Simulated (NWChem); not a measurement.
|  | SMILES | formula | geometry optimised at |
|---|---|---|---|
| A | N[Te]Cl | NH2TeCl | PBE0/def2-SVP |
| B | [Cl][Zn][NH2] | ZnNH2Cl | PBE0/def2-SVP |
| C | [Be]([NH2])[Cl] | BeNH2Cl | PBE0/def2-SVP |
| D | N[Se]Cl | NH2SeCl | PBE0/def2-SVP |

Problem. Rank by static isotropic polarisability, lowest first, as NWChem gives it at B3LYP/def2-SVPD; def2 core potentials past Kr. Flexible species stand in one conformer each, which need not be the lowest.

Solution. C (38.0 bohr³), B (46.8 bohr³), D (54.7 bohr³), A (66.3 bohr³)
